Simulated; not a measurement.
Ga(THF)Et3 (C₁₀H₂₃GaO) was relaxed with PBE-D4 (def2-SVP) in these states: charge +1 doublet, neutral singlet. The geometries follow in no particular order.

A:

```xyz
35

Ga    0.526    0.764    0.356
O    -0.128   -0.652   -1.209
C    -1.537   -0.907   -1.418
C    -1.776   -2.386   -1.036
C    -0.369   -2.921   -0.679
C     0.562   -1.910   -1.344
H    -1.775   -0.710   -2.486
H    -2.094   -0.182   -0.797
H    -2.475   -2.484   -0.184
H    -2.215   -2.941   -1.889
H    -0.212   -2.905    0.418
H    -0.196   -3.955   -1.035
H     1.552   -1.796   -0.862
H     0.712   -2.128   -2.427
C     0.169   -0.386    1.973
C     0.498    0.337    3.289
H     0.769   -1.321    1.902
H    -0.898   -0.703    1.973
H     0.304   -0.287    4.190
H     1.565    0.642    3.338
H    -0.101    1.265    3.412
C    -0.779    2.246   -0.045
C    -2.053    2.262    0.808
H    -1.031    2.211   -1.129
H    -0.226    3.204    0.081
H    -2.738    3.102    0.559
H    -2.647    1.327    0.700
H    -1.823    2.347    1.892
C     2.411    0.968   -0.309
C     2.516    1.446   -1.762
H     2.977    0.020   -0.164
H     2.906    1.699    0.370
H     3.566    1.594   -2.101
H     2.048    0.728   -2.469
H     1.990    2.413   -1.913
```

B:

```xyz
35

Ga   -0.261    0.336    0.854
O     0.645   -0.128   -0.930
C     0.212    0.338   -2.260
C     1.413    0.072   -3.157
C     2.003   -1.207   -2.544
C     1.859   -0.956   -1.048
H    -0.071    1.403   -2.170
H    -0.678   -0.258   -2.554
H     1.120   -0.049   -4.217
H     2.137    0.910   -3.097
H     1.415   -2.097   -2.850
H     3.057   -1.382   -2.833
H     1.710   -1.871   -0.443
H     2.705   -0.373   -0.628
C    -1.436   -1.563    1.085
C    -2.239   -1.476    2.338
H    -0.611   -2.298    1.060
H    -1.976   -1.448    0.125
H    -2.871   -2.396    2.423
H    -1.616   -1.453    3.254
H    -2.945   -0.621    2.346
C    -1.584    1.743    0.395
C    -2.841    1.332   -0.375
H    -1.005    2.517   -0.158
H    -1.850    2.205    1.371
H    -3.491    2.209   -0.576
H    -2.610    0.874   -1.358
H    -3.460    0.606    0.191
C     1.212    0.069    2.175
C     2.203    1.236    2.110
H     1.700   -0.910    1.995
H     0.718    0.004    3.167
H     3.000    1.111    2.875
H     2.716    1.310    1.128
H     1.721    2.215    2.308
```

Task: Judge from the bond lengths which geometry belongs to which state (an estimate).

Result: A is the neutral singlet (Ga1–C15 2.017 Å, Ga1–O2 2.210 Å, C15–C16 1.536 Å); B is the charge +1 doublet (Ga1–C15 2.245 Å, Ga1–O2 2.054 Å, C15–C16 1.491 Å).

Cost: of two timed runs behind this (PBE-D4/def2-SVP relaxation; inputs of 35 atoms), the shorter took 41 s of wall time and the longer 4.4 min, on 4 threads of Arm Neoverse V1. Launch command: `dft run in.yaml --threads 4 --pin off --events-out ev --progress --plain --max-ram 6963MiB`. The hosts were shared, and the program was a development build.
